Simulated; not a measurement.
Reactions of F$_{6}$SSi$_{2}$ (`F[Si](F)(F)S[Si](F)(F)F`).

Program: an electronic-structure code. Geometries: PBE0-D4/def2-TZVP. ΔE: electronic, gas phase. CBS: MP2 limit from def2 TZ/QZ plus the TZ coupled-cluster correction, frozen cores. This one scheme is used for every species, atoms too. Functionals use def2-TZVPP. Open shells (•) are unrestricted, without spin–orbit coupling. Spin–orbit coupling would lower the free atoms: a little for F, S, Si. For Se outer-core shells are correlated without core-valence functions, so the limit isn't a true one: a few kJ/mol of doubt a bond, and 10 to 20 or more in all where bonds break to atoms. Scalar relativity is left out up to krypton. Each species was taken in one conformer, which may not be the lowest.

| reaction | CCSD(T)/def2-SVP (kJ/mol) | CCSD/CBS(def2) (kJ/mol) | LDA (SPW92) (kJ/mol) | CCSD(T)/CBS(def2) (kJ/mol) |
| --- | --- | --- | --- | --- |
| `F[Si](F)(F)S[Si](F)(F)F` + H₂ → `F[SiH](F)F` + `F[Si](F)(F)S` | 12 | 23 | 33 | 29 |
| `F[Si](F)(F)S[Si](F)(F)F` + CH₃SH → `CS[Si](F)(F)F` + `F[Si](F)(F)S` | -9 | -8 | -9 | -7 |
| `F[Si](F)(F)S[Si](F)(F)F` + `N[SiH](O)O` → `O[SiH](O)N[Si](F)(F)F` + `F[Si](F)(F)S` | -54 | -40 | -34 | -37 |
| `F[Si](F)(F)S[Si](F)(F)F` + H–F → silicon tetrafluoride + `F[Si](F)(F)S` | -98 | -100 | -86 | -95 |
| `F[Si](F)(F)S[Si](F)(F)F` + NH₃ → `N[Si](F)(F)F` + `F[Si](F)(F)S` | -31 | -28 | -24 | -23 |
| `F[Si](F)(F)S[Si](F)(F)F` + CH₃OH → `CO[Si](F)(F)F` + `F[Si](F)(F)S` | -70 | -70 | -58 | -66 |
| `F[Si](F)(F)S[Si](F)(F)F` → 6 F• + S• + 2 Si• | 3734 | 4124 | 4822 | 4201 |
| `F[Si](F)(F)S[Si](F)(F)F` + `CSC` → 2 `CS[Si](F)(F)F` | -4 | 1 | 1 | 1 |
| `F[Si](F)(F)S[Si](F)(F)F` + H₂O → `O[Si](F)(F)F` + `F[Si](F)(F)S` | -68 | -67 | -59 | -62 |
| `F[Si](F)(F)S[Si](F)(F)F` + H₂Se → `F[Si](F)(F)[SeH]` + `F[Si](F)(F)S` | 0 | -6 | -4 | -5 |

Largest T1 diagnostic: 0.012, for `F[Si](F)(F)S[Si](F)(F)F`.

Wall-clock times of runs on species here (2 to 12 atoms): PBE0-D4/def2-TZVPP single point (19 runs), 0.05 to 7.5 s each on 2 to 4 threads, plus one NVIDIA H100 GPU for 2 of the runs; PBE0-D4/def2-TZVP vibrational analysis (19 runs), 0.15 s to 4.2 min each on 2 to 4 threads, plus one NVIDIA H100 GPU for 2 of the runs. They ran on various AMD EPYC, Arm Neoverse and Intel Xeon processors (where recorded). Some hosts and some GPUs were shared with other jobs. The program was a development build.
